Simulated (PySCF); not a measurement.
4-(trifluoromethoxy)benzyl alcohol, C8H7F3O2.
Atom-mapped SMILES: `[OH:1][CH2:2][c:3]1[cH:4][cH:5][c:6]([O:7][C:8]([F:9])([F:10])[F:11])[cH:12][cH:13]1` (hydrogens: H14 on O1; H15, H16 on C2; H17 on C4; H18 on C5; H19 on C12; H20 on C13)

Structure used (PBE0-D3(BJ)/def2-SVP), in Å, numbered top down from 1:
```
atom  x, y, z in Å
O1    -3.4193   -1.4027    0.3379
C2    -2.9838   -0.3181   -0.4317
C3    -1.5178   -0.0034   -0.2597
C4    -0.6113   -1.0196    0.0489
C5     0.7504   -0.7634    0.1957
C6     1.2124    0.5400    0.0215
O7     2.5299    0.9327    0.1510
C8     3.5251    0.0509    0.3378
F9     3.5937   -0.8523   -0.6393
F10    3.4033   -0.6178    1.4867
F11    4.6557    0.7281    0.3672
C12    0.3278    1.5703   -0.2890
C13   -1.0279    1.2958   -0.4222
H14   -3.2260   -1.2047    1.2613
H15   -3.1781   -0.5950   -1.4821
H16   -3.5774    0.5981   -0.2401
H17   -0.9878   -2.0360    0.1848
H18    1.4299   -1.5779    0.4434
H19    0.7206    2.5810   -0.4113
H20   -1.7180    2.1124   -0.6529
```

Method used: PBE0-D3(BJ)/def2-SVP geometry optimisation, gas phase (PySCF).

Masses are those of the commonest isotopes; rigid-rotor values at the optimised geometry. The values belong to one conformer with, in the numbering `[OH:1][CH2:2][c:3]1[cH:4][cH:5][c:6]([O:7][C:8]([F:9])([F:10])[F:11])[cH:12][cH:13]1`, H–O1–C2–C3 57°, O1–C2–C3–C4 30°, C5–C6–O7–C8 7°.

Task: What are A, B and C (MHz)?

Result: Ia = 220.28, Ib = 1404.74, Ic = 1525.74 u·Å²; 505379 MHz·u·Å²/I gives A = 2294, B = 359.8, C = 331.2 MHz.

Task: What kind of rotor is it?

Result: A near-prolate asymmetric top: κ = (2 × 359.8 − 2294 − 331.2)/(2294 − 331.2) = -0.97.

Task: What does the inertial defect say?

Result: Not planar: Δ = Ic − Ia − Ib = -99.28 u·Å². For a rigid frame Δ = −2 Σ m c², so Σ m c² = 49.64 u·Å² lies off the ab plane: 3.31 from hydrogen and 46.33 from heavier atoms. The atom farthest from that plane is 1.29 Å away.

Task: List the rotational levels J(Ka,Kc) to J = 4 (MHz).

Result: Above 0(0,0):
J = 1: 1(0,1) 691, 1(1,1) 2625, 1(1,0) 2654
J = 2: 2(0,2) 2073, 2(1,2) 3979, 2(1,1) 4065, 2(2,1) 9868, 2(2,0) 9868
J = 3: 3(0,3) 4144, 3(1,3) 6009, 3(1,2) 6180, 3(2,2) 11941, 3(2,1) 11943, 3(3,1) 21685, 3(3,0) 21685
J = 4: 4(0,4) 6905, 4(1,4) 8715, 4(1,3) 9001, 4(2,3) 14705, 4(2,2) 14709, 4(3,2) 24450, 4(3,1) 24450, 4(4,1) 38090, 4(4,0) 38090
The levels of one J sum to (2J + 1)J(J + 1)(A + B + C)/3.

Task: Which types of transition are allowed, and where do some lines up to J = 5 fall?

Result: The dipole components are |μa| = 1.38 D, |μb| = 0.94 D, |μc| = 0.78 D. Intensities carry the squares of the components, which stand as 1.00 : 0.46 : 0.31 (a : b : c). Some of the stronger lines:

| type | branch | J(Ka,Kc) | MHz | lower level (cm⁻¹) |
| --- | --- | --- | --- | --- |
| b | R | 5(0,5) ← 4(1,4) | 1639 | 0.291 |
| a | R | 3(2,2) ← 2(2,1) | 2073 | 0.329 |
| a | R | 4(1,4) ← 3(1,3) | 2706 | 0.200 |
| a | R | 4(2,2) ← 3(2,1) | 2767 | 0.398 |
| a | R | 5(0,5) ← 4(0,4) | 3449 | 0.230 |
| a | R | 5(1,4) ← 4(1,3) | 3525 | 0.300 |
| c | Q | 5(2,4) ← 5(1,4) | 5634 | 0.418 |
| b | Q | 5(2,3) ← 5(1,4) | 5645 | 0.418 |
| b | R | 3(2,1) ← 2(1,2) | 7964 | 0.133 |
| b | R | 3(3,0) ← 2(2,1) | 11817 | 0.329 |
| b | Q | 5(5,0) ← 5(4,1) | 17538 | 1.386 |
| b | R | 5(5,0) ← 4(4,1) | 20994 | 1.271 |

Task: Estimate the classical rotational partition function at 100 K, 200 K and 500 K.

Result: Point group C1, symmetry number σ = 1; q = (√π/σ)·√((kT/h)³/(ABC)), k/h = 20836.6 MHz/K: 322000 at 100 K, 912000 at 200 K, 3600000 at 500 K.

Not checked by PBE0-D3(BJ)/def2-SVP frequencies. No vibrational averaging or centrifugal distortion is included, and the geometry carries the error of its method.

The run took 3.9 min wall on an Intel Xeon Platinum 8488C with one thread, on a shared host, and the process peaked at 0.96 GiB of memory. These figures are those of the optimisation.
